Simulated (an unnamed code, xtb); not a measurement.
System: NbO, charge 0, multiplicity 4. The spin state was set by rule; other spins were not relaxed. SMILES: [O]=[Nb]

Atoms: Nb1, O2. Bonds: Nb1-O2.

Optimised bond lengths (Å) and angles (degrees) at several levels: GFN-FF with xtb; r2SCAN/def2-TZVP with the unnamed code; PBE0/def2-TZVP with the unnamed code; wB97X-V/def2-TZVP with the unnamed code; MP2/def2-TZVP with the unnamed code.

| coordinate | GFN-FF | r2SCAN/def2-TZVP | PBE0/def2-TZVP | wB97X-V/def2-TZVP | MP2/def2-TZVP |
|---|---|---|---|---|---|
| Nb1-O2 | … | 1.688 | 1.675 | 1.673 | 1.687 |

Problem. Complete the blanks.

Solution. 
- Nb1-O2, GFN-FF: 1.718
